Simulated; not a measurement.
Consider the formal exchange of groups at a C–Si bond: `CC[SiH2]C#N` + `CC(=O)CC=O` → `CCC(=O)CC(C)=O` + `N#C[SiH3]`.

Gas-phase electronic energies from the program, PBE0-D4/def2-TZVP geometries. CBS: MP2 limit from def2 TZ/QZ plus the TZ coupled-cluster correction, frozen cores. This one scheme is used for every species. Functionals use def2-TZVPP. B3LYP here is the variant with VWN-RPA as its local correlation; programs differ in this. One conformer a species, not always the lowest.

```tsv
level	ΔE (eV)
PBE0-D4	0.01
PBE	0.04
r2SCAN	0.00
B3LYP	0.04
CCSD/def2-TZVPP	0.01
HF/def2-QZVPP	0.02
SCS-MP2/def2-QZVPP	0.02
MP2/CBS(def2)	0.02
```

Question: What does CCSD(T)/CBS give? (Best estimate.)

Answer: The calculation gave: +0.01 eV. The listed levels differ from it by 0.00, 0.03, -0.01, 0.03, 0.00, 0.01, 0.01, 0.01 eV.

Largest T1 diagnostic among the species: 0.015.

The D4 term adds −0.03 eV with B3LYP and −0.02 eV with PBE0; it sums over pairs of atoms, weighted by their polarisabilities, and B3LYP, whose exchange is more repulsive, gets the larger term.

CCSD(T)/CBS has its own doubt, a few kJ/mol and more with outer-core shells, so smaller differences from it don't rank the levels.

Wall-clock times of runs on species here: PBE0-D4/def2-TZVP vibrational analysis (3 runs), 17 s to 2.6 min each. They ran on 4 threads of Arm Neoverse V2 or Intel Xeon 6975P-C (where recorded). Some shared hosts; development build.
